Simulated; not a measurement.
Reactions of `CC(F)C(F)C(F)F`.

Calculated with an electronic-structure code (gas phase, PBE0-D4/def2-TZVP geometries, no zero-point term in ΔE). CCSD(T)/CBS adds triple-zeta CCSD(T) − MP2 to the extrapolated MP2 energy (def2 sets, frozen cores). This one scheme is used for every species. Functionals use def2-TZVPP. For Br, Se outer-core shells are correlated without core-valence functions, which leaves a few kJ/mol of doubt a bond. Scalar relativity is left out up to krypton. Each species was taken in one conformer, which may not be the lowest.

```csv
reaction,r2SCAN-D4 (kcal/mol)
`C[C@H](F)[C@H](F)C(F)F` + `N=CO` → `CC(F)OC=N` + `FCC(F)F`,5.0
`C[C@H](F)[C@H](F)C(F)F` + trifluoromethane → `FC(F)[C@H](F)[C@@H](F)C(F)(F)F` + CH₄,-0.4
`C[C@H](F)[C@H](F)C(F)F` + HBr → `FC(F)Br` + `CC(F)CF`,6.9
`C[C@H](F)[C@H](F)C(F)F` + `FC(F)C(F)F` → `FC(F)C(F)C(F)(F)C(F)F` + `CCF`,2.6
`C[C@H](F)[C@H](F)C(F)F` + `C=[Se]` → `CC(F)C=[Se]` + `FCC(F)F`,-2.5
`C[C@H](F)[C@H](F)C(F)F` + H₂O → `OC(F)F` + `CC(F)CF`,-3.5
```

Question: Give the CCSD(T)/CBS values in the same order. (Best estimate.)

Answer: Computed: 5.3, 1.4, 8.7, 3.5, -1.2, -0.8 kcal/mol.

Largest T1 diagnostic: 0.015, for `C=[Se]`.

Wall times of runs on species here: PBE0-D4/def2-TZVP vibrational analysis (15 runs), 0.8 s to 3.5 min each. They ran on 2 to 5 threads of various AMD EPYC and Arm Neoverse processors (where recorded), plus one NVIDIA H100 GPU for 3 of the runs. Some shared hosts and GPUs; development build.
